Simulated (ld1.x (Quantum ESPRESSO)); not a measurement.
## Ac (Z = 89) TM: all-electron and pseudo phase curves

actinium (Ac), norm-conserving Troullier–Martins (Kleinman–Bylander form), made with ld1.x (Quantum ESPRESSO) 7.5 (PBE, scalar-relativistic). Core [Xe] 4f14 5d10, reference 6s2 6p6 6d1 7s2 7p0. Waves: 6s (bound): rc 2.50 bohr; 6d (bound): rc 3.45 bohr; 5f channel at 0.2 Ry: rc 2.95 bohr; 6p (bound): rc 2.20 bohr. Local part: the p channel. Core correction: a·sin(br)/r model core, default radius (core density twice the valence density).

Occupied shells without a wave of their own: 7s. They enter only through the test configuration that unscreens the potential, and ld1.x also counts them in the model core charge.

The phase is arctan(r·u′/u) with u = r·R(r), unwrapped; energies in Ry, scanned from -5 to 5 Ry. A pole is an energy at which the radial function vanishes at the test radius. The pseudo phase is shifted by a multiple of π to meet the all-electron one at the reference energy, and phase errors are pseudo minus all-electron; the curves can meet again beyond the range given. Levels narrower than the energy grid can be missing from the lists of poles.

Q: For each channel, where are the poles, and over which energies does the pseudopotential scatter like the atom?

A:

| channel | radius (bohr) | reference energy (Ry) | poles, all-electron | poles, pseudo | unbroken range about the reference energy with phases within 0.05 rad | phase error 1 Ry above the reference energy (rad) |
| --- | --- | --- | --- | --- | --- | --- |
| s | 3.73 | -2.98 | -2.97, 1.10 | -2.97, 0.80, 4.54 | below -0.7 | -0.001 |
| p | 3.73 | -1.48 | -1.40, 2.25 | -1.40, 2.12 | below 0.3 | -0.002 |
| d | 3.73 | -0.17 | 0.37, 4.12 | 0.37, 3.75 | below 1.5 | -0.006 |
| f | 3.73 | 0.20 | 0.11, 2.62 | 0.10, 1.56 | 0.1 to 0.5 | -1.175 |

The potential misses its own reference levels by up to 0.4 eV. ld1.x takes every shell without a wave as core, so the model core holds the 7s electrons as well and exchange and correlation see them twice. This cancels in the reference configuration, but the file is broken for other ones, and its errors say nothing about a proper core correction.

Phases in the d channel:

```tsv
E (Ry)	all-electron	pseudo
-5.00	1.448	1.448
-4.48	1.441	1.441
-3.96	1.432	1.432
-3.44	1.421	1.421
-2.92	1.407	1.407
-2.40	1.388	1.388
-1.88	1.359	1.359
-1.36	1.310	1.310
-0.84	1.192	1.191
-0.32	0.330	0.329
0.20	-1.478	-1.479
0.72	-1.687	-1.692
1.24	-1.854	-1.875
1.76	-2.372	-2.593
2.28	-4.126	-4.284
2.80	-4.513	-4.565
3.32	-4.627	-4.662
3.84	-4.688	-4.721
4.36	-4.732	-4.773
4.88	-4.774	-4.838
```

Run time: the calculation behind this took 3.3 s of wall time on one thread (processor not recorded).
